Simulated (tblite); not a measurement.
**Question.** Give a GFN2-xTB geometry of `CS[SiH2]CC#CC#N`.

**Answer.** 
```xyz
15
C5H7NSSi angstrom
C     -3.3681    0.1360    0.9075
S     -2.3804   -0.2801   -0.5590
Si    -0.4235    0.1162    0.2129
C      0.7519   -0.2834   -1.2384
C      2.1068   -0.0592   -0.8555
C      3.2404    0.1459   -0.4875
C      4.5237    0.3673   -0.0978
N      5.6077    0.5560    0.2373
H     -3.2088    1.1767    1.1701
H     -4.4077   -0.0259    0.6432
H     -3.0889   -0.5123    1.7316
H     -0.3285    1.5221    0.6006
H     -0.1657   -0.7558    1.3569
H      0.5085    0.3440   -2.0987
H      0.6280   -1.3245   -1.5452
```

Any rigid rotation of these coordinates is as good. Atoms count from 1 in this order. The 8 heavy atoms lie in one plane (0.001 Å rms). Si3 (SiH2 silicon) is distorted tetrahedral (angles from 104.5° to 111.3°). S2 (sulfur bonded to C and Si) is bent (angle 99.4°). The 3 C–C bonds span 1.209 Å (C5≡C6, drawn triple) to 1.426 Å (C4–C5, drawn single), a spread of 0.217 Å.

Bonds between heavy atoms (Å): C1–S2 1.816, S2–Si3 2.141, Si3–C4 1.910, C4–C5 1.426, C5≡C6 1.209, C6–C7 1.359, C7≡N8 1.150.

Structure optimised with GFN2-xTB, isolated species.

Point group: Cs (tolerance 0.08 Å). Its GFN2-xTB frequencies are all real (lowest 29 cm⁻¹). The numbers are those of one conformer (C1–S2–Si3–C4 180°, S2–Si3–C4–C5 180°). 3 starts were optimised and ended at 0.00, 0.02 and 1.16 kcal/mol (GFN2-xTB); the lowest of these is shown.

Hardware: Arm Neoverse V1, one thread, shared host with 32 logical CPUs at a one-minute load of 31. Cost: 0.55 s wall. This is the geometry optimisation.

The numbers are calculated, not measured.
